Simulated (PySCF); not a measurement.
Someone meant to run CASSCF(4,6)/6-31G* (PySCF) on HF2O, charge +1, singlet, geometry from GFN2-xTB.

PySCF was given this input:
```python
from pyscf import gto, scf, mcscf
import numpy

mol = gto.M(
    atom='''
F    -0.021022    1.090998   -0.294972
O     0.159189    0.002840    0.494662
F    -0.050006   -1.095741   -0.273088
H    -0.634258    0.019968    1.155242
''',
    basis='6-31g*',
    charge=1,
    spin=0,
    verbose=4,
)

mf = scf.RHF(mol)
mf.kernel()
mc = mcscf.CASSCF(mf, 45, 4)
mc.fix_spin_(ss=0.0)
mc.kernel()
occ = numpy.linalg.eigvalsh(mc.fcisolver.make_rdm1(mc.ci, mc.ncas, mc.nelecas))[::-1]
ss = mc.fcisolver.spin_square(mc.ci, mc.ncas, mc.nelecas)[0]
print('natural occupations', occ.round(4), ' <S^2>', round(ss, 4))
```

It wrote (shortened):

```
DIIS = <class 'pyscf.scf.diis.CDIIS'>
diis_start_cycle = 1
diis_space = 8
diis_damp = 0
SCF conv_tol = 1e-09
SCF conv_tol_grad = None
SCF max_cycles = 50
direct_scf = True
direct_scf_tol = 1e-13
Set gradient conv threshold to 3.16228e-05
Initial guess from minao.
init E= -274.294610243269
  HOMO = -0.419216111604586  LUMO = -0.0574045923171069  gap/eV = 9.84539
cycle= 1 E= -273.357529928384  delta_E= 0.937  |g|= 1.09  |ddm|=    2
  HOMO = -0.98688301489413  LUMO = -0.367849371059629  gap/eV = 16.84476
cycle= 2 E= -273.471950836858  delta_E= -0.114  |g|= 0.957  |ddm|= 1.06
  HOMO = -0.970373349437593  LUMO = -0.232885909720975  gap/eV = 20.06806
cycle= 3 E= -273.61631780356  delta_E= -0.144  |g|= 0.0928  |ddm|= 0.462
  HOMO = -0.947933905306472  LUMO = -0.187761827370958  gap/eV = 20.68534
cycle= 4 E= -273.619795782105  delta_E= -0.00348  |g|= 0.0493  |ddm|= 0.104
  HOMO = -0.954937311097585  LUMO = -0.187467815194905  gap/eV = 20.88391
cycle= 5 E= -273.620785667748  delta_E= -0.00099  |g|= 0.0153  |ddm|= 0.0608
  HOMO = -0.953168431544183  LUMO = -0.185569406658095  gap/eV = 20.88743
cycle= 6 E= -273.620950291474  delta_E= -0.000165  |g|= 0.00391  |ddm|= 0.0325
  HOMO = -0.953266678003718  LUMO = -0.185583090660117  gap/eV = 20.88973
cycle= 7 E= -273.620961229662  delta_E= -1.09e-05  |g|= 0.00149  |ddm|= 0.00768
  HOMO = -0.953202510887197  LUMO = -0.185541748705209  gap/eV = 20.88911
cycle= 8 E= -273.620963988624  delta_E= -2.76e-06  |g|= 0.00058  |ddm|= 0.00444
  HOMO = -0.953185846048661  LUMO = -0.185633157542275  gap/eV = 20.88617
cycle= 9 E= -273.620964404938  delta_E= -4.16e-07  |g|= 0.000154  |ddm|= 0.00194
  HOMO = -0.95317315470821  LUMO = -0.185626671977259  gap/eV = 20.88600
cycle= 10 E= -273.620964432705  delta_E= -2.78e-08  |g|= 3.38e-05  |ddm|= 0.000508
  HOMO = -0.953170242034083  LUMO = -0.185624113126277  gap/eV = 20.88599
cycle= 11 E= -273.620964433706  delta_E= -1e-09  |g|= 9.05e-06  |ddm|= 8.27e-05
  HOMO = -0.953169074320356  LUMO = -0.185623294179304  gap/eV = 20.88598
cycle= 12 E= -273.620964433768  delta_E= -6.19e-11  |g|= 3.24e-06  |ddm|= 1.66e-05
  HOMO = -0.9531691506612  LUMO = -0.18562333195685  gap/eV = 20.88599
Extra cycle  E= -273.620964433776  delta_E= -7.9e-12  |g|= 2.02e-06  |ddm|= 4.33e-06
converged SCF energy = -273.620964433776
Traceback (most recent call last):
  File "input.py", line 21, in <module>
  File "site-packages/pyscf/mcscf/mc1step.py", line 870, in kernel
  File "site-packages/pyscf/mcscf/casci.py", line 878, in check_sanity
AssertionError
```

### Question
Find the mistake and give the fix.

### Answer
The active space reaches past the basis. The run stops with an error: `AssertionError`. Mend: 6 orbitals.
```diff
 mf.kernel()
-mc = mcscf.CASSCF(mf, 45, 4)
+mc = mcscf.CASSCF(mf, 6, 4)
 mc.fix_spin_(ss=0.0)
```
The mended run converges to -273.73604 Eh.
